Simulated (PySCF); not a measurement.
One change at a time: excitation energies

Method used: PySCF, TDDFT PBE0/def2-SVPD, vertical, gas phase, core orbitals frozen in the response. Geometries: GFN2-xTB; one conformer of each isolated species. Triplets are in the Tamm–Dancoff approximation. 'Strongest' means the level of largest summed f among the lowest 8 singlets; it needn't be the same kind of state in each.

Parent: `COC[SiH2]S`, with lowest singlet excitation energy 6.06 eV, S1–T1 gap 0.41 eV, HOMO–LUMO gap 7.37 eV, HOMO energy -7.19 eV, LUMO energy 0.18 eV, oscillator strength of the strongest level 0.03. Its spectrum: 6.06 eV (f 0.025); 6.26 eV (f 0.004); 6.64 eV (f 0.020); 6.92 eV (f 0.001); 7.09 eV (f 0.021).

(1) Give the shifts from the parent for: H on S replaced by CH3 (`COC[SiH2]SC`); H on S replaced by vinyl (`C=CS[SiH2]COC`); H on S replaced by C2H5 (`CCS[SiH2]COC`).

## Answers

(1) 

```
                  change         SMILES  Δ S1 (eV)  Δ S1−T1 (eV)  Δ gap (eV)  Δ HOMO (eV)  Δ LUMO (eV)  Δ f (strongest)
  H on S replaced by CH3    COC[SiH2]SC      -0.64         -0.07       -0.56        +0.39        -0.17            +0.01
H on S replaced by vinyl  C=CS[SiH2]COC      -0.73         +1.05       -1.00        +0.81        -0.19            +0.17
 H on S replaced by C2H5   CCS[SiH2]COC      -0.60         -0.06       -0.50        +0.46        -0.04             0.00
```

S1 falls most with H on S replaced by vinyl (-0.73 eV); all changes lower it. S1 is simply the lowest singlet of each species and needn't be the same kind of state throughout.

Lowest levels of each derivative:
- `COC[SiH2]SC`: 5.42 eV (f 0.003); 5.85 eV (f 0.010); 6.08 eV (f 0.012)
- `C=CS[SiH2]COC`: 5.34 eV (f 0.019); 5.60 eV (f 0.193); 5.79 eV (f 0.029)
- `CCS[SiH2]COC`: 5.46 eV (f 0.004); 5.99 eV (f 0.016); 6.41 eV (f 0.005)

Without π bonds the low states are Rydberg-like; a valence basis with one diffuse set may place them up to an eV too high.

Run times: 4 timed runs behind this (TDDFT PBE0/def2-SVPD; inputs of 13 to 19 atoms) needed 38 to 90 s of wall time each, on one thread of Arm Neoverse N1 or Arm Neoverse V1. The hosts were shared with other jobs.
